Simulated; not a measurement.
Reactions of CH₇NSiZn, SMILES `[CH3][Zn][SiH2]N`.

Gas-phase electronic energies from the program, PBE0-D4/def2-TZVP geometries. CBS: MP2 limit from def2 TZ/QZ plus the TZ coupled-cluster correction, frozen cores. This one scheme is used for every species. Functionals use def2-TZVPP. For Br, Ge, Se outer-core shells are correlated without core-valence functions, which leaves a few kJ/mol of doubt a bond. Scalar relativity is left out up to krypton. Each species was taken in one conformer, which may not be the lowest.

```csv
reaction,CCSD(T)/CBS(def2) (eV)
`[CH3][Zn][SiH2]N` + `ClC(Cl)Br` → `[CH3][Zn][Br]` + `N[SiH2]C(Cl)Cl`,-2.48
`[CH3][Zn][SiH2]N` → `[CH3][Zn][NH2]` + `[SiH2]`,2.77
`[CH3][Zn][SiH2]N` + `CC[CH2][AlH2]` → `[CH3][Zn][CH2][AlH2]` + `CC[SiH2]N`,?
`[CH3][Zn][SiH2]N` + `NS` → `N[SiH2]S` + `[CH3][Zn][NH2]`,?
`[CH3][Zn][SiH2]N` + `C[SeH]` → `C[Se][SiH2]N` + `[CH3][ZnH]`,-0.64
`[CH3][Zn][SiH2]N` → `N[CH]([SiH3])[ZnH]`,1.74
`[CH3][Zn][SiH2]N` + `FB[O][GeH3]` → `[CH3][Zn][BH]F` + `N[SiH2][O][GeH3]`,0.77
`[CH3][Zn][SiH2]N` + `N[Si](O)(F)F` → `N[SiH2]O[Si](N)(F)F` + `[CH3][ZnH]`,?
`[CH3][Zn][SiH2]N` + `N[SiH](N)O` → `N[SiH2]N[SiH](N)O` + `[CH3][ZnH]`,-0.74
`[CH3][Zn][SiH2]N` → `N[SiH]` + `[CH3][ZnH]`,1.72
```

(1) Fill in the missing values. (Estimate.)

Largest T1 diagnostic: 0.015, for `N[SiH]`.

Results:

(1) Computed: `[CH3][Zn][SiH2]N` + `CC[CH2][AlH2]` → `[CH3][Zn][CH2][AlH2]` + `CC[SiH2]N`: -0.55 eV; `[CH3][Zn][SiH2]N` + `NS` → `N[SiH2]S` + `[CH3][Zn][NH2]`: -1.91 eV; `[CH3][Zn][SiH2]N` + `N[Si](O)(F)F` → `N[SiH2]O[Si](N)(F)F` + `[CH3][ZnH]`: -1.23 eV.

Wall times of runs on species here (3 to 15 atoms): PBE0-D4/def2-TZVPP single point (23 runs), 0.25 to 6 s each on 2 to 4 threads, plus one NVIDIA H100 GPU for 2 of the runs; PBE0-D4/def2-TZVP vibrational analysis (18 runs), 0.9 s to 2.7 min each on 2 to 4 threads, plus one NVIDIA H100 GPU for one of the runs. They ran on various AMD EPYC, Arm Neoverse and Intel Xeon processors (where recorded). Some hosts and some GPUs were shared with other jobs. The program was a development build.
